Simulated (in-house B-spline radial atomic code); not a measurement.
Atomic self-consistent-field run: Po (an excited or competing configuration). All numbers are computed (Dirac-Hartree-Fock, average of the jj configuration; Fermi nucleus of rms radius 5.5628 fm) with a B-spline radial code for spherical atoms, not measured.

In the input, a minus or plus after the letter marks the j = l - 1/2 or j = l + 1/2 subshell.

Command:
```bash
python run_scf.py task.json out
```
Settings (nuclear radius in fm, mass in u):
```
Z                84
configuration    1s2 2s2 2p6 3s2 3p6 3d10 4s2 4p6 4d10 4f14 5s2 5p6 5d10 6s2 6p-1 6p+2 10g-1
hamiltonian      dirac
method           hf
spin_polarised   False
nucleus          fermi
rms_radius       5.5628
atomic_mass      208.98243
speed_of_light   137.035999084
```

Output (hartree, bohr):
```
 radial grid: 94 intervals, B-splines of order 8, outer radius 245.7 bohr

 iter        energy (Eh)    residual
    1      -22229.335313    1.18e+00
    2      -22230.161316    1.48e-01
    3      -22230.577539    2.33e-02
    4      -22230.580960    1.03e-02
    5      -22230.581278    1.04e-03
    6      -22230.581294    6.25e-04
    7      -22230.581301    1.03e-04
    8      -22230.581301    1.25e-05
    9      -22230.581301    2.12e-06
   10      -22230.581301    1.50e-07

 total energy                    -22230.58130
 kinetic                           26074.2908
 electron-nucleus                 -56407.8271
 electron-electron                  8102.9550

 first-order corrections (not in the total)
   Gaunt                            30.2001
   retardation                      -3.2006
   frequency dependence             -0.6363
   self-energy                      23.1271
   Uehling                          -5.0655
   Wichmann-Kroll                    0.2409
   recoil                            0.0345

 orbital      occ     eigenvalue          <r>       <r^2>       <1/r>       <r^4>       r_max    small
 1s1/2      2.000     -3445.0744    0.0155387 0.000335616     105.129 3.13948e-07    0.009481  1.03e-01
 2s1/2      2.000      -627.6786    0.0646454  0.00501525     26.1206 4.44841e-05     0.05545  2.39e-02
 2p1/2      2.000      -602.2550    0.0529852  0.00352627     26.0291 2.62249e-05     0.04047  2.40e-02
 2p3/2      4.000      -511.8532    0.0621156  0.00470061     20.5114  4.3445e-05     0.04838  2.10e-02
 3s1/2      2.000      -155.2916     0.167871   0.0323954     9.58207  0.00159282      0.1559  8.11e-03
 3p1/2      2.000      -143.8536     0.158695   0.0294464     9.47861  0.00138123      0.1453  8.04e-03
 3p3/2      4.000      -123.2943     0.175217   0.0356855     8.03846   0.0020014      0.1611  7.18e-03
 3d3/2      4.000      -104.8263     0.152234   0.0272105     7.91958  0.00131086       0.125  7.03e-03
 3d5/2      6.000      -100.5229     0.157229   0.0288981     7.60382  0.00146226      0.1294  6.80e-03
 4s1/2      2.000       -37.8443     0.369729    0.154343     4.06175   0.0342571        0.35  2.80e-03
 4p1/2      2.000       -32.8133     0.370615    0.156314     3.95005   0.0360019      0.3476  2.70e-03
 4p3/2      4.000       -27.6462      0.40381     0.18529     3.47322   0.0504821      0.3786  2.39e-03
 4d3/2      4.000       -19.4747     0.406818    0.190993     3.27554   0.0571049      0.3695  2.18e-03
 4d5/2      6.000       -18.5002     0.417589    0.201005     3.16565   0.0631257      0.3791  2.10e-03
 4f5/2      6.000        -7.8127     0.424716    0.214206       2.838   0.0868573      0.3336  1.73e-03
 4f7/2      8.000        -7.5861     0.430543    0.220011     2.79635    0.091554      0.3381  1.70e-03
 5s1/2      2.000        -7.5501     0.818006    0.748564     1.68574    0.800887      0.7582  7.50e-04
 5p1/2      2.000        -5.6992     0.868615    0.849115     1.56866     1.06072      0.7917  6.67e-04
 5p3/2      4.000        -4.6742      0.95092     1.01774     1.39851     1.53035       0.863  5.70e-04
 5d3/2      4.000        -1.9528      1.14394     1.50276     1.14486     3.67639      0.9786  3.98e-04
 5d5/2      6.000        -1.8177       1.1827       1.607     1.10205     4.21971       1.008  3.73e-04
 6s1/2      2.000        -1.0826      2.06641     4.81089    0.624434     34.9913        1.81  1.29e-04
 6p1/2      1.000        -0.6990      2.42187     6.64331    0.526586     68.4489       2.078  9.19e-05
 6p3/2      2.000        -0.5701      2.72969      8.4423    0.460743     110.975       2.328  7.06e-05
 10g7/2     1.000        -0.0050      138.968     21721.4   0.0100792 6.11181e+08         163  1.35e-07
```

Run time, properties included: 8.3 s on 1 thread of Arm Neoverse V2 (shared host).

For the Dirac Hamiltonian the kinetic term is c α·p + (β - 1)c².

10g7/2 reaches the box edge.
